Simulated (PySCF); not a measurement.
# Fm⁵⁸⁺ (fermium, charge +58) across methods

[Kr] 4d6, high-spin 5D determinant. Calculation: PySCF 2.14, in an uncontracted even-tempered set (18 s from 8.9 bohr⁻², ratio 2.5; 14 p from 12 bohr⁻², ratio 2.5; 8 d from 12 bohr⁻², ratio 2.5; 4 f from 51 bohr⁻², ratio 2.7; 3 g from 76 bohr⁻², ratio 2.7); scalar relativity by spin-free X2C-1e.

```json
{"method": "UHF", "E (hartree)": "-32121.50371", "mean ε 4p β (eV)": "-4212.8", "mean ε 4d α (eV)": "-3778.3", "mean ε 4d β (eV)": "-3757.2", "Σ⟨r²⟩ (bohr²)": "1.580", "⟨S²⟩": "6.000"}
{"method": "PBE0", "E (hartree)": "-32127.51", "mean ε 4p β (eV)": "-4179.1", "mean ε 4d α (eV)": "-3746.1", "mean ε 4d β (eV)": "-3729.3", "Σ⟨r²⟩ (bohr²)": "1.579", "⟨S²⟩": "6.000"}
{"method": "PBE", "E (hartree)": "-32128.68", "mean ε 4p β (eV)": "-4167.0", "mean ε 4d α (eV)": "-3734.7", "mean ε 4d β (eV)": "-3719.3", "Σ⟨r²⟩ (bohr²)": "1.578", "⟨S²⟩": "6.000"}
{"method": "r2SCAN", "E (hartree)": "-32127.42", "mean ε 4p β (eV)": "-4171.3", "mean ε 4d α (eV)": "-3738.4", "mean ε 4d β (eV)": "-3720.3", "Σ⟨r²⟩ (bohr²)": "1.579", "⟨S²⟩": "6.000"}
```

(1) Estimate the same row for LDA.

Spin-orbit coupling is strong in this species (close to jj coupling), so the high-spin LS determinant is a model state, not a physical level.

## Answers

(1) E (hartree) = -32107.95; mean ε 4p β (eV) = -4166.6; mean ε 4d α (eV) = -3733.9; mean ε 4d β (eV) = -3718.2; Σ⟨r²⟩ (bohr²) = 1.579; ⟨S²⟩ = 6.000.
